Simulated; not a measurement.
Input:

Input:
```yaml
crystal:
  periodic: [false, false, false]
  atoms:
    - {symbol: P, position_ang: [-0.00000000, -0.00000000, -0.08928302]}
    - {symbol: H, position_ang: [0.00000000, 0.00000000, 1.33924536]}
basis:
  gaussian:
    orbitals: def2-TZVP
hamiltonian:
  xc: {name: HF}
magnetization: {spin_polarized: true, initial_magnetization: 2}
relax: {f_tol: 0.003, max_steps: 100}
```

Question: Predict the final energy.

Answer: -341.29211 Eh (HF/def2-TZVP). The basis has 43 functions.
